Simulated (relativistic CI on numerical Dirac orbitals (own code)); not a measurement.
**Calculated levels, Cm⁴¹⁺**

Calculated at this level of theory: Dirac-Coulomb-Breit CI, orbitals from a KLI potential per configuration, QED by a radiative potential, unscaled Slater integrals (own radial code, finite nucleus).

Configuration list (outside the closed core [Ar] 3d10): 4s²4p⁶4d¹⁰4f⁹, 4s²4p⁶4d⁹4f¹⁰, 4s²4p⁶4d¹⁰4f⁸5s, 4s²4p⁶4d⁸4f¹¹, 4s²4p⁶4d¹⁰4f⁷5s², 4s²4p⁶4d¹⁰4f⁸5p, 4s²4p⁵4d¹⁰4f¹⁰, 4s²4p⁶4d¹⁰4f⁸5d, 4s4p⁶4d¹⁰4f¹⁰, 4p⁶4d¹⁰4f¹¹, 4s4p⁵4d¹⁰4f¹¹. Levels of other configurations are missing.

The lowest level is 4s²4p⁶4d¹⁰4f⁹ ⁶H°15/2, with 38 % of that term; Hund's rules for 4s²4p⁶4d¹⁰4f⁹ give ⁶H° with J = 15/2, in agreement.

```tsv
No.	Configuration	Term	J	E (cm⁻¹)	%	Lifetime (s)	jj configuration (%)
1	4s²4p⁶4d¹⁰4f⁹	⁶H°	15/2	0.0	38		4f7/2^3 (90)
2	4s²4p⁶4d¹⁰4f⁹	⁴F°	9/2	31150.9	39		4f7/2^3 (92)
3	4s²4p⁶4d¹⁰4f⁹	⁴G°	11/2	41992.6	41	1.68e+01	4f7/2^3 (86)
4	4s²4p⁶4d¹⁰4f⁹	²P°	3/2	58445.8	27		4f7/2^3 (94)
5	4s²4p⁶4d¹⁰4f⁹	²D°	5/2	95592.6	27	4.11e-02	4f7/2^3 (84)
6	4s²4p⁶4d¹⁰4f⁹	²F°	7/2	105790.6	29	2.39e-02	4f7/2^3 (69)
7	4s²4p⁶4d¹⁰4f⁹	⁶H°	13/2	108699.1	62	2.09e-05	4f5/2^5 4f7/2^4 (91)
8	4s²4p⁶4d¹⁰4f⁹	⁶H°	15/2	124698.6	37	2.26e-05	4f5/2^5 4f7/2^4 (86)
9	4s²4p⁶4d¹⁰4f⁹	⁶F°	11/2	130462.1	42	5.39e-05	4f5/2^5 4f7/2^4 (88)
10	4s²4p⁶4d¹⁰4f⁹	⁴F°	7/2	136446.0	33	2.18e-05	4f5/2^5 4f7/2^4 (94)
11	4s²4p⁶4d¹⁰4f⁹	⁶F°	9/2	138439.4	28	2.43e-05	4f5/2^5 4f7/2^4 (89)
12	4s²4p⁶4d¹⁰4f⁹	⁴K°	17/2	153874.1	47	9.85e-05	4f5/2^5 4f7/2^4 (99)
13	4s²4p⁶4d¹⁰4f⁹	⁴D°	1/2	154137.5	51	2.67e-05	4f5/2^5 4f7/2^4 (95)
14	4s²4p⁶4d¹⁰4f⁹	⁴D°	5/2	158102.3	39	4.19e-05	4f5/2^5 4f7/2^4 (90)
15	4s²4p⁶4d¹⁰4f⁹	⁴M°	21/2	160669.9	60		4f5/2^5 4f7/2^4 (96)
16	4s²4p⁶4d¹⁰4f⁹	⁴L°	19/2	162506.4	51	1.63e-01	4f5/2^5 4f7/2^4 (98)
17	4s²4p⁶4d¹⁰4f⁹	⁴H°	13/2	177966.5	32	4.99e-05	4f5/2^5 4f7/2^4 (93)
18	4s²4p⁶4d¹⁰4f⁹	⁴G°	5/2	181998.7	24	3.27e-05	4f5/2^5 4f7/2^4 (83)
19	4s²4p⁶4d¹⁰4f⁹	²I°	11/2	182117.6	23	2.90e-05	4f5/2^5 4f7/2^4 (84)
20	4s²4p⁶4d¹⁰4f⁹	²H°	9/2	183708.2	26	2.58e-05	4f5/2^5 4f7/2^4 (86)
21	4s²4p⁶4d¹⁰4f⁹	⁴P°	3/2	190964.5	33	2.86e-05	4f5/2^5 4f7/2^4 (93)
22	4s²4p⁶4d¹⁰4f⁹	²K°	15/2	197700.1	38	7.75e-04	4f5/2^5 4f7/2^4 (95)
23	4s²4p⁶4d¹⁰4f⁹	⁶P°	7/2	198265.3	30	5.71e-05	4f5/2^5 4f7/2^4 (76)
24	4s²4p⁶4d¹⁰4f⁹	²H°	9/2	202339.9	35	2.39e-04	4f5/2^5 4f7/2^4 (94)
25	4s²4p⁶4d¹⁰4f⁹	⁴F°	3/2	208418.6	39	1.19e-04	4f5/2^5 4f7/2^4 (90)
26	4s²4p⁶4d¹⁰4f⁹	²F°	5/2	210648.9	31	2.41e-04	4f5/2^5 4f7/2^4 (93)
27	4s²4p⁶4d¹⁰4f⁹	⁴G°	7/2	210938.9	33	6.36e-05	4f5/2^5 4f7/2^4 (88)
28	4s²4p⁶4d¹⁰4f⁹	²H°	11/2	213918.3	22	4.09e-05	4f5/2^5 4f7/2^4 (72)
29	4s²4p⁶4d¹⁰4f⁹	²I°	13/2	225545.1	43	6.40e-05	4f5/2^5 4f7/2^4 (92)
30	4s²4p⁶4d¹⁰4f⁹	⁶H°	11/2	239736.4	36	1.17e-05	4f5/2^4 4f7/2^5 (72)
31	4s²4p⁶4d¹⁰4f⁹	²L°	17/2	243553.9	42	4.44e-04	4f5/2^5 4f7/2^4 (76)
32	4s²4p⁶4d¹⁰4f⁹	⁶F°	9/2	248773.1	36	1.18e-05	4f5/2^4 4f7/2^5 (90)
33	4s²4p⁶4d¹⁰4f⁹	⁴I°	13/2	256682.1	36	5.18e-05	4f5/2^5 4f7/2^4 (71)
34	4s²4p⁶4d¹⁰4f⁹	²G°	7/2	256921.0	35	2.74e-05	4f5/2^5 4f7/2^4 (55)
35	4s²4p⁶4d¹⁰4f⁹	⁴H°	11/2	258798.9	27	5.97e-05	4f5/2^5 4f7/2^4 (70)
36	4s²4p⁶4d¹⁰4f⁹	⁴M°	15/2	260374.8	25	1.23e-05	4f5/2^4 4f7/2^5 (87)
37	4s²4p⁶4d¹⁰4f⁹	⁴F°	5/2	260895.6	27	1.29e-05	4f5/2^4 4f7/2^5 (72)
38	4s²4p⁶4d¹⁰4f⁹	⁴G°	9/2	260928.2	36	2.99e-05	4f5/2^5 4f7/2^4 (78)
39	4s²4p⁶4d¹⁰4f⁹	²F°	7/2	265138.3	42	1.17e-05	4f5/2^4 4f7/2^5 (77)
40	4s²4p⁶4d¹⁰4f⁹	⁶F°	3/2	267131.3	53	1.32e-05	4f5/2^4 4f7/2^5 (82)
41	4s²4p⁶4d¹⁰4f⁹	²I°	13/2	272342.8	27	1.49e-05	4f5/2^4 4f7/2^5 (69)
42	4s²4p⁶4d¹⁰4f⁹	²H°	9/2	273715.3	38	1.81e-04	4f5/2^5 4f7/2^4 (79)
43	4s²4p⁶4d¹⁰4f⁹	²K°	15/2	275267.5	37	4.87e-05	4f5/2^5 4f7/2^4 (67)
44	4s²4p⁶4d¹⁰4f⁹	⁴D°	7/2	276943.8	28	8.90e-05	4f5/2^5 4f7/2^4 (67)
45	4s²4p⁶4d¹⁰4f⁹	⁴K°	17/2	278708.2	42	2.03e-05	4f5/2^4 4f7/2^5 (99)
```

Energies count from the lowest computed level; ° marks odd parity; lifetimes are radiative, by E1, M1, E2, M2 decay to levels of this space only; some are left blank where a channel outside the calculation adds to the decay or the decay crosses a small, uncertain gap. Filled j subshells are mostly left out of the jj labels.

The mean weight of the leading LS term, summed over parents, in these 45 levels is 36 %, and that of the leading jj configuration (from the same eigenvectors) 84 %, so jj coupling describes them better and the LS labels are nominal.

At this charge energies of transitions that change n are usually good to better than 1 %, and those within a shell (Δn = 0) to a few per cent.

LS names give the leading component of a level, which can be under half, so a name can repeat, a term be missing and a line seem to break the LS rules.

Run time: the calculation behind this took 12 s of wall time on one thread (processor not recorded).
